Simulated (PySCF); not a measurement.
Steps of a relaxation of Lu(CN)3

Lu(CN)3 (singlet in the valence; each metal's 4f electrons, 14 of them, lie in its core potential, out of spins and levels). PySCF 2.14.0, RKS r2SCAN, Lu lcecp-1-SVP with ECP60, C def2-SVP, N def2-SVP; non-relativistic Hamiltonian with scalar-relativistic core potentials where named; density fitting; no spin-orbit coupling. Origin of the start: template. Columns: position (Å) and force (eV/Å). Energies are counted from the last step; some of the 6 steps are shown. Forces carry noise of the integration grid, about 0.01 to 0.03 eV/Å.

Run from Python with OMP_NUM_THREADS=2. Where DIIS fails, smearing, a level shift and second-order steps follow.
It took 36 s on 2 threads of Arm Neoverse V1, with other jobs on the host, from the converged density of the start.

```xyz
7
step 0  E = 0.123 eV
Lu    0.0000    0.0000    0.0000     0.01    0.00    0.00
C     2.3797    0.0000    0.0000    -1.02    0.00    0.00
N     3.5498    0.0000    0.0000     0.10    0.00    0.00
C    -1.1899    2.0609    0.0000     0.51   -0.89    0.00
N    -1.7749    3.0742    0.0000    -0.05    0.09    0.00
C    -1.1899   -2.0609    0.0000     0.51    0.89    0.00
N    -1.7749   -3.0742    0.0000    -0.05   -0.09    0.00
```

```xyz
7
step 2  E = 0.008 eV
Lu    0.0000    0.0000    0.0000     0.01    0.00    0.00
C     2.2847    0.0000    0.0000    -0.53    0.00    0.00
N     3.4503    0.0000    0.0000     0.66    0.00    0.00
C    -1.1424    1.9786    0.0000     0.26   -0.46    0.00
N    -1.7251    2.9880    0.0000    -0.34    0.58    0.00
C    -1.1423   -1.9786    0.0000     0.26    0.46    0.00
N    -1.7251   -2.9880    0.0000    -0.34   -0.58    0.00
```

```xyz
7
step 3  E = 0.000 eV
Lu    0.0000    0.0000    0.0000     0.01    0.00    0.00
C     2.2942    0.0000    0.0000     0.14    0.00    0.00
N     3.4665    0.0000    0.0000    -0.13    0.00    0.00
C    -1.1471    1.9869    0.0000    -0.07    0.12    0.00
N    -1.7332    3.0020    0.0000     0.06   -0.11    0.00
C    -1.1471   -1.9869    0.0000    -0.07   -0.12    0.00
N    -1.7332   -3.0020    0.0000     0.06    0.11    0.00
```

Task: Where does the relaxation end?

Result: It converges at step 5 in D3h:
```xyz
7
step 5  E = 0
Lu    0.0000    0.0000    0.0000
C     2.2952    0.0000    0.0000
N     3.4664    0.0000    0.0000
C    -1.1476    1.9877    0.0000
N    -1.7332    3.0020    0.0000
C    -1.1476   -1.9877    0.0000
N    -1.7332   -3.0020    0.0000
```

Task: How did the contacts change?

Result: 
| contact | start (Å) | end (Å) |
| --- | --- | --- |
| Lu1–C2 (CN) | 2.380 | 2.295 |
| Lu1–C4 (CN) | 2.380 | 2.295 |
| Lu1–C6 (CN) | 2.380 | 2.295 |


No frequency check is given that shows the relaxed geometry to be a minimum. An lcecp potential fixes the number of 4f electrons, so in runs with it no electron can move into or out of that shell.
